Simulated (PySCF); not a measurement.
## Frontier orbitals and the lowest excitations

W(CNH)(CO)5, C₆HNO₅W (singlet state).
Structure used (PBE0-D3(BJ)/def2-SVP), in Å, numbered top down from 1:
```
atom  x, y, z in Å
W1    -0.0026   -0.0024   -0.3203
C2    -0.0017   -0.0084    1.7901
N3    -0.0017   -0.0127    2.9632
H4     0.0016   -0.0165    3.9642
C5     0.0004    0.0028   -2.3775
O6     0.0031    0.0053   -3.5227
C7     2.0647   -0.0149   -0.3046
O8     3.2087   -0.0206   -0.2933
C9    -2.0703    0.0114   -0.3132
O10   -3.2143    0.0188   -0.3067
C11    0.0122    2.0656   -0.3044
O12    0.0205    3.2095   -0.2956
C13   -0.0163   -2.0689   -0.3192
O14   -0.0236   -3.2129   -0.3168
```

The calculation used PySCF 2.14.0, density-fitted response routines, TDDFT CAM-B3LYP/def2-SVPD, vertical, gas phase, core orbitals frozen in the response, def2 core potentials past Kr. Spin–orbit coupling is left out.

Frontier orbitals with the atoms that hold most of them (Löwdin shares over 4%, at most four atoms):

```json
{"orbital": "HOMO-3", "ε (eV)": "-12.85", "atoms": "C2 29%, C5 22%, W1 16%, O6 9%"}
{"orbital": "HOMO-2", "ε (eV)": "-7.79", "atoms": "W1 48%, C13 7%, C7 7%, C9 7%"}
{"orbital": "HOMO-1", "ε (eV)": "-7.62", "atoms": "W1 48%, C5 8%, O6 6%, C2 6%"}
{"orbital": "HOMO", "ε (eV)": "-7.62", "atoms": "W1 48%, C5 8%, O6 6%, C2 6%"}
{"orbital": "LUMO", "ε (eV)": "-0.66", "atoms": "C11 12%, C9 12%, C7 12%, C13 12%"}
{"orbital": "LUMO+1", "ε (eV)": "-0.55", "atoms": "C7 10%, C9 10%, C11 10%, C13 10%"}
{"orbital": "LUMO+2", "ε (eV)": "-0.55", "atoms": "C11 10%, C13 10%, C9 10%, C7 10%"}
```

Within 0.005 eV of a neighbour in this list lie HOMO-1/HOMO and LUMO+1/LUMO+2 (point group found: C4v); within a degenerate set the shares of single atoms can hang on how the components are chosen.

Task: The HOMO–LUMO gap is 6.96 eV. Where does the response calculation put the lowest singlet, and from which orbitals?

Result: S1 is at 3.50 eV (f = 0.0000), 3.46 eV below the gap, made of HOMO-1/HOMO→LUMO+1/LUMO+2 (99%). S1/S2 lie within about 0.01 eV of each other. Its leading pair isn't HOMO and LUMO; the energies of that pair differ by 7.07 eV. 

For S1 the Löwdin share of tungsten is 48% in HOMO and at most 10% in LUMO+1.

Next come S2 at 3.51 eV (f 0.0000), HOMO-2→LUMO (54%), HOMO-1/HOMO→LUMO+1/LUMO+2 (44%); S3 at 3.60 eV (f 0.0022), HOMO-1/HOMO→LUMO (≥65%), HOMO-2→LUMO+1/LUMO+2 (≥24%); S4 at 3.60 eV (f 0.0022), HOMO-1/HOMO→LUMO (≥65%), HOMO-2→LUMO+1/LUMO+2 (≥24%); S5 at 3.69 eV (f 0.0000), HOMO-1/HOMO→LUMO+1/LUMO+2 (≥95%).

Orbitals of the list HOMO-3 to LUMO+2 that lie within 0.01 eV of each other are written together with a slash and their weights summed (≥ marks a lower bound); for degenerate orbitals outside that list single weights are arbitrary.

On one thread of an AMD EPYC, on a shared host, this took 17 min wall (grids of density and orbitals included) and 1.9 GiB of memory at its peak.
